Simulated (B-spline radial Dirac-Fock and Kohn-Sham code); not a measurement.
## Electron momentum distribution of Pa³³⁺: Compton profiles

System: protactinium as Pa³³⁺ in the configuration 1s2 2s2 2p6 3s2 3p6 3d10 4s2 4p6 4d10 4f12.

Calculated with a radial finite-basis atomic code, using the impulse approximation on Dirac-Fock orbitals of the configuration average with a finite nucleus. pz is in atomic units of momentum; subshell profiles are per electron, for a selection of subshells; open shells are spread over both j values by their weights.

```
 pz   J total  J 1s1/2   J 3p3/2   J 4p1/2   J 4f7/2
  0     2.558  0.00756    0.0383    0.0719    0.0453
0.6     2.551  0.00756    0.0383    0.0719    0.0453
0.8     2.546  0.00756    0.0383    0.0718    0.0453
  1     2.539  0.00756    0.0383    0.0718    0.0453
1.2     2.531  0.00756    0.0383    0.0717    0.0453
1.4     2.521  0.00755    0.0383    0.0715    0.0453
1.6     2.509  0.00755    0.0383    0.0713    0.0453
1.8     2.496  0.00755    0.0383    0.0710    0.0453
  2     2.481  0.00755    0.0382    0.0705    0.0453
2.5     2.435  0.00754    0.0381    0.0689    0.0453
  3     2.378  0.00754    0.0380    0.0662    0.0453
  4     2.229  0.00752    0.0374    0.0578    0.0449
  5     2.037  0.00751    0.0364    0.0462    0.0439
  7     1.587  0.00746    0.0325    0.0229    0.0381
 10     1.007  0.00735    0.0234   0.00675    0.0238
 15    0.5151  0.00710   0.00893   0.00502   0.00719
 20    0.2970  0.00677   0.00283   0.00253   0.00190
 30    0.1199  0.00595   0.00165  0.000353  0.000146
 40   0.05764  0.00503   0.00124  0.000298  1.53e-05
 60   0.01896  0.00332  0.000334  0.000140    < 1e-6
100  0.004460  0.00129  2.40e-05  1.83e-05    < 1e-6
```

J(0) = 2.558. The 4d5/2 subshell gives the largest part, 14 %.

Mean momentum ⟨p⟩ by subshell (a.u.): 1s1/2 109, 2s1/2 38.8, 2p1/2 50.4, 2p3/2 40.8, 3s1/2 19.3, 3p1/2 23.0, 3p3/2 20.1, 3d3/2 24.2, 3d5/2 23.3, 4s1/2 10.5, 4p1/2 11.8, 4p3/2 10.7, 4d3/2 12.1, 4d5/2 11.8, 4f5/2 13.0, 4f7/2 12.8.
